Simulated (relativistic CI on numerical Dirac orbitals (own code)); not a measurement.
## Calculated levels, Fl54+

Calculated at this level of theory: Dirac-Coulomb-Breit CI, orbitals from a KLI potential per configuration, model QED (radiative potential, 1s self-energy scaled to tabulated hydrogen-like ionisation energies up to Z = 110 and extrapolated), unscaled Slater integrals (own radial code, finite nucleus).

Configurations in the expansion (outside the closed core [Ar] 3d10 4s2): 4p⁶4d¹⁰4f¹⁴, 4p⁶4d¹⁰4f¹³5s, 4p⁶4d¹⁰4f¹²5s², 4p⁶4d¹⁰4f¹³5p, 4p⁶4d¹⁰4f¹²5s5p, 4p⁶4d⁹4f¹⁴5s, 4p⁶4d⁹4f¹³5s², 4p⁶4d¹⁰4f¹³5d, 4p⁶4d¹⁰4f¹²5s5d, 4p⁶4d¹⁰4f¹²5p², 4p⁶4d⁹4f¹³5s5p, 4p⁶4d⁹4f¹⁴5p, 4p⁶4d¹⁰4f¹³5f, 4p⁶4d¹⁰4f¹²5p5d, 4p⁶4d⁸4f¹⁴5s², 4p⁶4d¹⁰4f¹³6s, 4p⁶4d¹⁰4f¹³5g, 4p⁶4d⁹4f¹³5s5d, 4p⁶4d⁹4f¹³5p², 4p⁶4d¹⁰4f¹²5d², 4p⁵4d¹⁰4f¹³5s², 4p⁶4d⁹4f¹⁴5d, 4p⁶4d¹⁰4f¹³6p, 4p⁶4d⁸4f¹⁴5s5p, 4p⁵4d¹⁰4f¹⁴5s, 4p⁶4d⁹4f¹³5p5d, 4p⁶4d¹⁰4f¹³6d, 4p⁵4d¹⁰4f¹³5s5p, 4p⁶4d⁹4f¹⁴5f, 4p⁶4d¹⁰4f¹³6f, 4p⁶4d⁸4f¹⁴5s5d, 4p⁶4d⁸4f¹⁴5p², 4p⁶4d⁹4f¹³5d², 4p⁵4d⁹4f¹⁴5s², 4p⁶4d¹⁰4f¹³7s, 4p⁶4d⁹4f¹⁴6s. Levels of other configurations are missing.

| No. | Configuration | Term | J | E (10³ cm⁻¹) | % | Next component (%) | Landé g | Lifetime (s) |
| --- | --- | --- | --- | --- | --- | --- | --- | --- |
| 1 | 4p⁶4d¹⁰4f¹⁴ | ¹S | 0 | 0.0 | 100 |  |  |  |
| 2 | 4p⁶4d¹⁰4f¹³5s | ³F° | 4 | 3416.1 | 100 |  | 1.241 |  |
| 3 | 4p⁶4d¹⁰4f¹³5s | ¹F° | 3 | 3427.0 | 54 | 46 ³F° | 1.028 |  |
| 4 | 4p⁶4d¹⁰4f¹³5s | ³F° | 2 | 3753.9 | 100 |  | 0.655 | 1.75e-06 |
| 5 | 4p⁶4d¹⁰4f¹³5s | ³F° | 3 | 3762.7 | 54 | 46 ¹F° | 1.035 |  |
| 6 | 4p⁶4d¹⁰4f¹³5p | ³D | 3 | 4373.4 | 56 | 29 ³F | 1.196 | 1.09e-11 |
| 7 | 4p⁶4d¹⁰4f¹³5p | ³G | 4 | 4380.8 | 42 | 33 ¹G | 1.072 | 1.07e-11 |
| 8 | 4p⁶4d¹⁰4f¹³5p | ³G | 3 | 4712.0 | 74 | 18 ¹F | 0.813 | 1.08e-11 |
| 9 | 4p⁶4d¹⁰4f¹³5p | ³F | 2 | 4728.7 | 44 | 33 ¹D | 0.881 | 1.03e-11 |
| 10 | 4p⁶4d¹⁰4f¹²5s² | ³H | 6 | 6937.0 | 91 | 8 ¹I | 1.143 |  |
| 11 | 4p⁶4d¹⁰4f¹²5s² | ³F | 4 | 6953.8 | 60 | 36 ¹G | 1.133 | 2.68e-08 |
| 12 | 4p⁶4d¹⁰4f¹³5p | ¹D | 2 | 6961.8 | 54 | 42 ³D | 1.048 | 2.48e-13 |
| 13 | 4p⁶4d¹⁰4f¹³5p | ³G | 5 | 6963.1 | 100 |  | 1.191 | 2.11e-13 |
| 14 | 4p⁶4d¹⁰4f¹³5p | ¹F | 3 | 6980.4 | 42 | 40 ³D | 1.133 | 2.25e-13 |
| 15 | 4p⁶4d¹⁰4f¹³5p | ³F | 4 | 7001.5 | 72 | 24 ¹G | 1.172 | 2.05e-13 |
| 16 | 4p⁶4d¹⁰4f¹²5s² | ¹D | 2 | 7023.0 | 52 | 30 ³P | 1.086 | 3.20e-09 |
| 17 | 4p⁶4d¹⁰4f¹²5s² | ³P | 0 | 7136.4 | 54 | 45 ¹S |  |  |
| 18 | 4p⁶4d¹⁰4f¹²5s² | ³H | 5 | 7266.5 | 100 |  | 1.023 | 1.06e-06 |
| 19 | 4p⁶4d¹⁰4f¹³5p | ³D | 1 | 7281.5 | 100 |  | 0.485 | 2.32e-13 |
| 20 | 4p⁶4d¹⁰4f¹²5s² | ¹G | 4 | 7289.1 | 38 | 36 ³F | 1.032 | 2.54e-09 |
| 21 | 4p⁶4d¹⁰4f¹²5s² | ³F | 3 | 7295.5 | 100 |  | 1.073 | 8.08e-08 |
| 22 | 4p⁶4d¹⁰4f¹³5p | ³G | 4 | 7309.4 | 54 | 42 ¹G | 1.028 | 2.11e-13 |
| 23 | 4p⁶4d¹⁰4f¹³5p | ³F | 2 | 7320.2 | 53 | 34 ³D | 0.870 | 2.16e-13 |
| 24 | 4p⁶4d¹⁰4f¹³5p | ³F | 3 | 7336.0 | 49 | 25 ¹F | 0.986 | 2.08e-13 |
| 25 | 4p⁶4d¹⁰4f¹²5s² | ³P | 2 | 7356.0 | 57 | 38 ³F | 1.149 | 8.71e-09 |
| 26 | 4p⁶4d¹⁰4f¹²5s² | ¹I | 6 | 7367.5 | 91 | 8 ³H | 1.003 |  |
| 27 | 4p⁶4d¹⁰4f¹²5s² | ³P | 1 | 7397.2 | 100 |  | 1.491 | 9.93e-07 |
| 28 | 4p⁶4d¹⁰4f¹²5s² | ³H | 4 | 7616.2 | 71 | 25 ¹G | 0.854 | 2.57e-08 |
| 29 | 4p⁶4d¹⁰4f¹²5s² | ³F | 2 | 7674.1 | 45 | 42 ¹D | 0.901 | 3.66e-08 |
| 30 | 4p⁶4d¹⁰4f¹²5s5p | ⁵G° | 6 | 7786.9 | 37 | 20 ⁵H° | 1.186 | 6.94e-10 |
| 31 | 4p⁶4d¹⁰4f¹²5s5p | ³G° | 4 | 7805.5 | 22 | 20 ³F° | 1.177 | 1.41e-09 |
| 32 | 4p⁶4d¹⁰4f¹²5s² | ¹S | 0 | 7815.9 | 54 | 45 ³P |  | 5.37e-07 |
| 33 | 4p⁶4d⁹4f¹⁴5s | ³D | 3 | 7834.4 | 99 | 1 4p⁶4d¹⁰4f¹³5p ³D | 1.322 | 1.62e-13 |
| 34 | 4p⁶4d¹⁰4f¹²5s5p | ³I° | 7 | 7853.4 | 46 | 26 ⁵H° | 1.171 | 2.31e-11 |
| 35 | 4p⁶4d⁹4f¹⁴5s | ¹D | 2 | 7855.5 | 58 | 41 ³D | 1.057 | 1.53e-13 |
| 36 | 4p⁶4d¹⁰4f¹²5s5p | ³H° | 6 | 7859.7 | 28 | 23 ³I° | 1.106 | 2.42e-11 |
| 37 | 4p⁶4d¹⁰4f¹²5s5p | ³G° | 5 | 7860.9 | 41 | 22 ³H° | 1.113 | 2.30e-11 |
| 38 | 4p⁶4d¹⁰4f¹²5s5p | ³G° | 5 | 7871.6 | 39 | 16 ⁵F° | 1.178 | 2.31e-11 |
| 39 | 4p⁶4d¹⁰4f¹²5s5p | ³F° | 4 | 7875.3 | 26 | 21 ¹G° | 1.100 | 2.35e-11 |
| 40 | 4p⁶4d¹⁰4f¹²5s5p | ³D° | 3 | 7875.8 | 25 | 24 ³F° | 1.077 | 2.32e-11 |
| 41 | 4p⁶4d¹⁰4f¹²5s5p | ³D° | 2 | 7875.9 | 27 | 25 ³F° | 1.122 | 5.83e-09 |
| 42 | 4p⁶4d¹⁰4f¹²5s5p | ³D° | 1 | 7942.4 | 39 | 21 ³P° | 0.936 | 2.31e-11 |
| 43 | 4p⁶4d¹⁰4f¹²5s5p | ³D° | 3 | 7942.6 | 27 | 26 ³F° | 1.179 | 2.31e-11 |
| 44 | 4p⁶4d¹⁰4f¹²5s5p | ³F° | 2 | 7943.5 | 25 | 22 ¹D° | 1.089 | 2.31e-11 |
| 45 | 4p⁶4d¹⁰4f¹²5s5p | ³P° | 0 | 7989.5 | 63 | 32 ⁵D° |  | 8.91e-08 |
| 46 | 4p⁶4d¹⁰4f¹²5s5p | ³P° | 1 | 8056.1 | 41 | 17 ¹P° | 1.365 | 2.21e-11 |
| 47 | 4p⁶4d¹⁰4f¹²5s5p | ⁵I° | 5 | 8121.5 | 27 | 21 ⁵H° | 1.017 | 1.35e-09 |
| 48 | 4p⁶4d¹⁰4f¹²5s5p | ³G° | 4 | 8141.0 | 24 | 15 ³H° | 1.031 | 3.60e-10 |
| 49 | 4p⁶4d¹⁰4f¹²5s5p | ⁵G° | 3 | 8147.9 | 29 | 24 ⁵F° | 1.084 | 5.12e-10 |
| 50 | 4p⁶4d¹⁰4f¹²5s5p | ⁵I° | 6 | 8185.1 | 30 | 30 ³I° | 1.071 | 2.36e-11 |
| 51 | 4p⁶4d¹⁰4f¹²5s5p | ³H° | 5 | 8189.9 | 28 | 21 ³I° | 1.037 | 2.10e-11 |
| 52 | 4p⁶4d¹⁰4f¹²5s5p | ³G° | 4 | 8196.8 | 29 | 20 ³H° | 0.971 | 1.86e-11 |
| 53 | 4p⁶4d¹⁰4f¹²5s5p | ³D° | 2 | 8199.7 | 22 | 22 ⁵F° | 1.132 | 6.23e-11 |
| 54 | 4p⁶4d¹⁰4f¹²5s5p | ³G° | 5 | 8211.1 | 29 | 20 ³H° | 1.095 | 2.24e-11 |
| 55 | 4p⁶4d¹⁰4f¹²5s5p | ³F° | 4 | 8212.6 | 21 | 21 ¹G° | 1.027 | 1.96e-11 |
| 56 | 4p⁶4d¹⁰4f¹²5s5p | ³F° | 3 | 8217.4 | 27 | 27 ³G° | 1.004 | 2.29e-11 |
| 57 | 4p⁶4d¹⁰4f¹²5s5p | ⁵G° | 4 | 8219.4 | 29 | 25 ³G° | 1.153 | 2.13e-11 |
| 58 | 4p⁶4d¹⁰4f¹²5s5p | ³G° | 3 | 8220.8 | 26 | 19 ³F° | 1.039 | 1.53e-11 |
| 59 | 4p⁶4d¹⁰4f¹²5s5p | ³K° | 6 | 8225.1 | 38 | 31 ³I° | 0.993 | 5.67e-10 |
| 60 | 4p⁶4d¹⁰4f¹²5s5p | ³F° | 2 | 8231.9 | 29 | 23 ³D° | 1.058 | 2.74e-11 |
| 61 | 4p⁶4d¹⁰4f¹²5s5p | ⁵D° | 1 | 8244.3 | 42 | 27 ⁵P° | 1.618 | 1.45e-10 |
| 62 | 4p⁶4d¹⁰4f¹²5s5p | ³D° | 3 | 8279.8 | 29 | 20 ⁵D° | 1.211 | 1.78e-11 |
| 63 | 4p⁶4d¹⁰4f¹²5s5p | ³D° | 2 | 8280.0 | 24 | 14 ³P° | 1.129 | 1.01e-11 |
| 64 | 4p⁶4d¹⁰4f¹²5s5p | ³P° | 1 | 8286.7 | 33 | 20 ³D° | 1.104 | 2.54e-11 |
| 65 | 4p⁶4d¹⁰4f¹²5s5p | ³K° | 7 | 8287.0 | 37 | 30 ³I° | 1.049 | 2.27e-11 |
| 66 | 4p⁶4d¹⁰4f¹²5s5p | ³H° | 6 | 8290.8 | 38 | 28 ³K° | 1.025 | 2.32e-11 |
| 67 | 4p⁶4d¹⁰4f¹²5s5p | ³I° | 5 | 8296.0 | 35 | 29 ¹H° | 0.952 | 7.37e-12 |
| 68 | 4p⁶4d¹⁰4f¹²5s5p | ³P° | 0 | 8320.4 | 49 | 28 ⁵D° |  | 2.27e-11 |
| 69 | 4p⁶4d¹⁰4f¹²5s5p | ⁵D° | 2 | 8320.7 | 34 | 25 ³P° | 1.401 | 3.53e-12 |
| 70 | 4p⁶4d¹⁰4f¹²5s5p | ³D° | 1 | 8323.5 | 47 | 21 ⁵P° | 1.230 | 2.37e-11 |

Energies count from the lowest computed level; ° marks odd parity; lifetimes are radiative, by E1, M1, E2, M2 decay to levels of this space only; some are left blank where a channel outside the calculation adds to the decay or the decay crosses a small, uncertain gap.

The mean weight of the leading LS term, summed over parents, in these 70 levels is 49 %, and that of the leading jj configuration (from the same eigenvectors) 99 %, so jj coupling describes them better and the LS labels are nominal.

At this charge energies of transitions that change n are usually good to better than 1 %, and those within a shell (Δn = 0) to a few per cent.

LS names give the leading component of a level, which can be under half, so a name can repeat, a term be missing and a line seem to break the LS rules.

Cost: the run behind this took 5.1 s of wall time on one thread (processor not recorded).
